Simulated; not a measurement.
Question: All-electron atom: Db+ in [Rn] 5f14 6d2 7s2. Method: Dirac Kohn-Sham, PBEsol, spin-unpolarised, spherical densities, point nucleus; open shells fill j = l - 1/2 first; computed with a radial shooting solver on a logarithmic mesh with Libxc functionals. Some entries of the table are withheld. Estimate them.

orbital  occ.  eigenvalue (Ry)  <1/r> (bohr^-1)  <r> (bohr)
1s1/2       2        -11890.08            161.9     0.01100
2s1/2       2        -2343.135            42.30     0.04530
2p1/2       2        -2266.296            42.03     0.03590
2p3/2       4        -1708.473            26.61     0.04810
3s1/2       2              (1)            15.01      0.1192
3p1/2       2        -581.3858            14.85         (2)
3p3/2       4        -448.4604            10.74         (3)
3d3/2       4        -397.9555            10.65      0.1136
3d5/2       6        -373.5743            9.959      0.1198
4s1/2       2        -169.2163            6.407      0.2564
4p1/2       2        -153.2478            6.273      0.2531
4p3/2       4        -116.3732            4.870      0.2938
4d3/2       4        -92.31830            4.702      0.2862
4d5/2       6        -86.00873            4.458      0.2975
4f5/2       6        -54.31753            4.232      0.2782
4f7/2       8        -52.51552            4.141      0.2835
5s1/2       2        -41.02148            2.930      0.5149
5p1/2       2        -34.27099            2.808      0.5281
5p3/2       4        -24.28195            2.264      0.6120
5d3/2       4        -14.69634            2.049      0.6599
5d5/2       6        -13.24731            1.948      0.6874
6s1/2       2         -6.76457              (4)       1.110
6p1/2       2         -4.63696            1.108       1.219
6p3/2       4         -2.95895           0.8727       1.486
5f5/2       6         -2.43192            1.485      0.8886
5f7/2       8         -2.18699            1.441      0.9152
7s1/2       2         -0.97677           0.4352       2.903
6d3/2       2         -0.82491           0.5802       2.213
6d5/2       0         -0.72748           0.5375       2.378

Answer: 
(1) 3s1/2 eigenvalue (Ry): -615.7917
(2) 3p1/2 <r> (bohr): 0.1111
(3) 3p3/2 <r> (bohr): 0.1329
(4) 6s1/2 <1/r> (bohr^-1): 1.235

The run behind this took 0.27 s of wall time on one thread (processor not recorded).
